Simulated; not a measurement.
Results of a calculation; reference values are marked as such.
The praseodymium ion Pr+, 58 electrons, occupied as [Kr] 4d10 4f3 5s1 5p6 6s2 (not the ground configuration). Code: a radial shooting solver on a logarithmic mesh with Libxc functionals. Model: Dirac Kohn-Sham, PBE, spin-unpolarised, spherical densities, point nucleus; open shells fill j = l - 1/2 first.

Normalised radial functions P(r) = r R(r) (large component), r in bohr:

r	4f5/2	5d3/2	6s1/2
0.001564	0.0000	0.0000	0.0192
0.002467	0.0000	0.0000	0.0273
0.003893	0.0000	0.0001	0.0375
0.006142	0.0000	0.0003	0.0483
0.009614	0.0000	0.0009	0.0556
0.01517	0.0001	0.0030	0.0513
0.02393	0.0004	0.0095	0.0232
0.03776	0.0021	0.0274	-0.0327
0.05957	0.0095	0.0692	-0.0859
0.09399	0.0382	0.1408	-0.0577
0.1483	0.1281	0.1970	0.0765
0.234	0.3400	0.1109	0.1140
0.3691	0.6704	-0.1614	-0.1060
0.5824	0.9322	-0.3006	-0.1476
0.9189	0.8893	0.0315	0.2145
1.438	0.6133	0.5268	0.2221
2.269	0.2978	0.6681	-0.3291
3.58	0.0951	0.4163	-0.6006
5.649	0.0162	0.1240	-0.2996
8.912	0.0009	0.0124	-0.0423

4f5/2: eigenvalue -12.372 eV, 0 radial nodes, <r> = 1.08 bohr, 90 % of the charge inside 1.88 bohr. 5d3/2 (empty): eigenvalue -10.135 eV, 2 radial nodes at r = 0.288, 0.893 bohr, <r> = 2.57 bohr, 90 % of the charge inside 3.95 bohr. 6s1/2: eigenvalue -9.535 eV, 5 radial nodes at r = 0.0296, 0.117, 0.307, 0.716, 1.77 bohr, <r> = 3.81 bohr, 90 % of the charge inside 5.46 bohr.

Run time: the run behind this took 0.23 s of wall time on one thread (processor not recorded).
